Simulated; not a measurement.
One change: `FC1=CCC1F` becomes `FC1=CCC1(F)F`.

PBE0-D4/def2-TZVP geometries, multiplicity 1.

```
                                      property  `FC1=CCC1F`
           HOMO energy (B3LYP/def2-TZVPP) / eV        -7.44
            LUMO energy (PBE0/def2-TZVPP) / eV        -0.07
          HOMO–LUMO gap (PBE0/def2-TZVPP) / eV         7.58
            HOMO energy (PBE0/def2-TZVPP) / eV        -7.65
zero-point energy (PBE0-D4/def2-TZVP) / kJ/mol        189.6
             LUMO energy (PBE/def2-TZVPP) / eV        -1.11
```

Problem. What does the change do to each property? (Best estimate.)

Solution. The program gave:
```
                                      property  `FC1=CCC1(F)F`  shift
           HOMO energy (B3LYP/def2-TZVPP) / eV           -7.81  -0.37
            LUMO energy (PBE0/def2-TZVPP) / eV           -0.39  -0.32
          HOMO–LUMO gap (PBE0/def2-TZVPP) / eV            7.64   0.06
            HOMO energy (PBE0/def2-TZVPP) / eV           -8.03  -0.38
zero-point energy (PBE0-D4/def2-TZVP) / kJ/mol           168.6  -21.0
             LUMO energy (PBE/def2-TZVPP) / eV           -1.42  -0.31
```

With PBE0 the HOMO falls by 0.38 eV and the LUMO falls by 0.32 eV, so the gap widens by about 0.06 eV. PBE moves the HOMO by -0.33 eV and ωB97M-V by -0.38 eV.

B3LYP here is the variant with VWN-RPA as its local correlation; programs differ in this.

Positive LUMOs are unbound, so they and the gaps depend on the basis.

Wall-clock times of runs on species here (10 atoms): PBE0-D4/def2-TZVPP single point (2 runs), 2.1 to 3 s each; B97M-V/def2-TZVPP single point (2 runs), 7.5 to 10 s each; PBE0-D4/def2-TZVP relaxation (2 runs), 21 to 25 s each; PBE0-D4/def2-TZVP vibrational analysis (2 runs), 2 to 2.9 min each. They ran on 4 threads of Arm Neoverse V1 or Arm Neoverse V2. The hosts were shared, so the times are rough. The program was a development build.
